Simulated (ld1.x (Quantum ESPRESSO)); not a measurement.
Scattering properties, TM semilocal potential for Fm (Z = 100)

fermium, norm-conserving Troullier–Martins (semilocal form), made with ld1.x (Quantum ESPRESSO) 7.5 (PBE, scalar-relativistic). Core [Xe] 4f14 5d10, reference 5f12 6s2 6p6 6d0 7s1 7p0 (charge +1). Waves: 6s (bound): rc 1.80 bohr; 6p (bound): rc 2.25 bohr; 5f (bound): rc 1.00 bohr; 6d (bound, empty): rc 3.45 bohr. Local part: the d channel. Core correction: a·sin(br)/r model core inside 0.55 bohr.

Occupied shells without a wave of their own: 7s. They enter only through the test configuration that unscreens the potential, and ld1.x also counts them in the model core charge.

The phase is arctan(r·u′/u) with u = r·R(r), unwrapped; energies in Ry, scanned from -7 to 5 Ry. A pole is an energy at which the radial function vanishes at the test radius. The pseudo phase is shifted by a multiple of π to meet the all-electron one at the reference energy, and phase errors are pseudo minus all-electron; the curves can meet again beyond the range given. Levels narrower than the energy grid can be missing from the lists of poles.

Problem. For each channel, where are the poles, and over which energies does the pseudopotential scatter like the atom?

Solution.

| channel | radius (bohr) | reference energy (Ry) | poles, all-electron | poles, pseudo | unbroken range about the reference energy with phases within 0.05 rad | phase error 1 Ry above the reference energy (rad) |
| --- | --- | --- | --- | --- | --- | --- |
| s | 3.77 | -4.92 | -4.91, 0.06, 4.38 | -4.91, -0.19, 3.19 | below -1.2 | -0.000 |
| p | 3.77 | -2.33 | -2.31, 1.22 | -2.31, 1.04 | below -0.5 | -0.002 |
| d | 3.77 | -0.46 | -0.11, 3.06 | -0.11, 3.02 | below 1.1 | +0.006 |
| f | 3.77 | -0.87 | -0.86, 1.88 | -0.85, 1.88 | the whole range | +0.000 |

The potential misses its own reference levels by up to 0.9 eV. ld1.x takes every shell without a wave as core, so the model core holds the 7s electrons as well and exchange and correlation see them twice. This cancels in the reference configuration, but the file is broken for other ones, and its errors say nothing about a proper core correction.

Phases in the f channel:

| E (Ry) | all-electron | pseudo |
| --- | --- | --- |
| -7.00 | 1.471 | 1.471 |
| -6.48 | 1.467 | 1.467 |
| -5.96 | 1.462 | 1.462 |
| -5.44 | 1.458 | 1.458 |
| -4.92 | 1.452 | 1.452 |
| -4.40 | 1.445 | 1.445 |
| -3.88 | 1.437 | 1.437 |
| -3.36 | 1.427 | 1.427 |
| -2.84 | 1.415 | 1.415 |
| -2.32 | 1.399 | 1.399 |
| -1.80 | 1.376 | 1.376 |
| -1.28 | 1.340 | 1.340 |
| -0.76 | -1.804 | -1.804 |
| -0.24 | -1.938 | -1.938 |
| 0.28 | -2.287 | -2.287 |
| 0.80 | -3.957 | -3.957 |
| 1.32 | -4.550 | -4.549 |
| 1.84 | -4.704 | -4.704 |
| 2.36 | -4.802 | -4.802 |
| 2.88 | -4.934 | -4.934 |
| 3.40 | -5.454 | -5.451 |
| 3.92 | -7.394 | -7.392 |
| 4.44 | -7.693 | -7.692 |
| 4.96 | -7.783 | -7.783 |

Time and hardware: the calculation behind this took 2.5 s on one thread (processor not recorded).
